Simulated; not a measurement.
Reaction (isomerisation): `C=CCOC(C)=O` → `CC(=O)CC(C)=O`

Gas-phase electronic energies from the program, PBE0-D4/def2-TZVP geometries. CBS: MP2 limit from def2 TZ/QZ plus the TZ coupled-cluster correction, frozen cores. Functionals use def2-TZVPP. B3LYP here is the variant with VWN-RPA as its local correlation; programs differ in this. One conformer a species, not always the lowest.

`C=CCOC(C)=O`:

Cartesian coordinates in Å:
```
C 0.367 2.293 1.681
C -0.247 1.289 1.074
C -0.201 1.071 -0.399
O 0.404 -0.189 -0.732
C -0.395 -1.265 -0.667
C 0.354 -2.508 -1.037
O -1.553 -1.217 -0.350
H 0.293 2.441 2.752
H 0.963 3.011 1.125
H -0.842 0.579 1.641
H -1.208 1.095 -0.823
H 0.421 1.822 -0.885
H 1.177 -2.663 -0.337
H -0.321 -3.360 -1.012
H 0.789 -2.400 -2.032
```

`CC(=O)CC(C)=O`:

```xyz
15

C    -1.188   -1.817    0.496
C     0.135   -1.115    0.486
O     1.165   -1.648    0.157
C     0.109    0.359    0.869
C    -0.126    1.150   -0.411
C     1.103    1.533   -1.177
O    -1.244    1.403   -0.783
H    -1.543   -1.902    1.528
H    -1.097   -2.808    0.057
H    -1.929   -1.219   -0.042
H     1.071    0.612    1.313
H    -0.712    0.569    1.554
H     1.756    0.663   -1.289
H     1.666    2.278   -0.607
H     0.833    1.942   -2.149
```

| level | ΔE (kJ/mol) |
| --- | --- |
| PBE0-D4 | -36.8 |
| B3LYP-D4 | -32.7 |
| ωB97M-V | -33.3 |
| B2PLYP | -31.2 |
| HF/def2-TZVPP | -26.5 |
| CCSD(T)/def2-TZVPP | -31.2 |
| SCS-MP2/def2-QZVPP | -34.0 |
| CCSD/CBS(def2) | -30.2 |

Q: What does CCSD(T)/CBS give? (Best estimate.)

A: the program gave: -30.3 kJ/mol. The listed levels differ from it by -6.5, -2.4, -3.0, -0.9, 3.8, -0.9, -3.7, 0.1 kJ/mol.

Largest T1 diagnostic among the species: 0.015.

The D4 term adds −3.5 kJ/mol with B3LYP and −2.0 kJ/mol with PBE0; it sums over pairs of atoms, weighted by their polarisabilities, and B3LYP, whose exchange is more repulsive, gets the larger term. In def2-TZVPP, CCSD(T) changes the Hartree–Fock value by −4.6 kJ/mol (the triples alone add −0.2 kJ/mol) and MP2 changes it by −9.0 kJ/mol.

CCSD(T)/CBS has its own doubt, a few kJ/mol and more with outer-core shells, so smaller differences from it don't rank the levels.

Wall-clock times of runs on species here (15 atoms): PBE0-D4/def2-TZVPP single point (2 runs), 2.1 to 2.9 s each; B3LYP-D4/def2-TZVPP single point (2 runs), 3.5 to 3.8 s each; MP2/def2-QZVPP single point (2 runs), 4.2 to 4.6 s each; wB97M-V/def2-TZVPP single point (2 runs), 5.5 to 8 s each; CCSD(T)/def2-TZVPP single point (2 runs), 8.5 to 9 s each; PBE0-D4/def2-TZVP relaxation (2 runs), 16 to 68 s each. They ran on one NVIDIA H100 GPU, with 2 threads of AMD EPYC 7R13. The hosts and some GPUs were shared, so the times are rough. The program was a development build.
